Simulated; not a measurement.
Exchange energies: the exact (Fock) value of the Kohn-Sham orbitals and density-functional approximations, as 100 (|E| - |E exact|)/|E exact|, negative where the magnitude is too small. Species: Mc [Rn] 5f14 6d10 7s2 7p3; N4+ [He] 2s1; Ar3+ [Ne] 3s2 3p3; B3+ [He]; Fr [Rn] 7s1. All-electron calculation, non-relativistic Kohn-Sham, PBE, spin-polarised, spherical densities, point nucleus. Program: a radial shooting solver on a logarithmic mesh with Libxc functionals. Every spin shell is full or empty, so the densities are truly spherical. Functionals are evaluated on that one density, not self-consistently.

| functional | Mc | N4+ | Ar3+ | B3+ | Fr |
|---|---|---|---|---|---|
| exact (hartree) | -620.459 | -4.66478 | -29.0198 | -2.88981 | -394.333 |
| LDA | -3.26 | -13.29 | -7.80 | -14.05 | -3.70 |
| PBE | -0.36 | -1.30 | -0.56 | -1.70 | -0.38 |
| PW86 | -0.54 | +0.42 | +0.44 | +0.10 | -0.46 |
| AM05 | -3.12 | -10.38 | -6.83 | -10.84 | -3.53 |
| SOGGA | -1.59 | -5.77 | -3.48 | -6.26 | -1.79 |
| B86b | -0.07 | -0.40 | +0.05 | -0.74 | -0.05 |
| EV93 | -0.63 | +4.34 | +1.10 | +4.20 | -0.58 |
| r2SCAN | -0.29 | -0.18 | -0.01 | +0.20 | -0.23 |
| TASK | -1.61 | -1.60 | -2.98 | +0.20 | -1.79 |
| MVS | -0.01 | -0.27 | -0.24 | +0.22 | +0.03 |

Time and hardware: 5 timed runs behind this needed 0.12 to 0.56 s of wall time each (median 0.19 s), on one thread (processor not recorded).
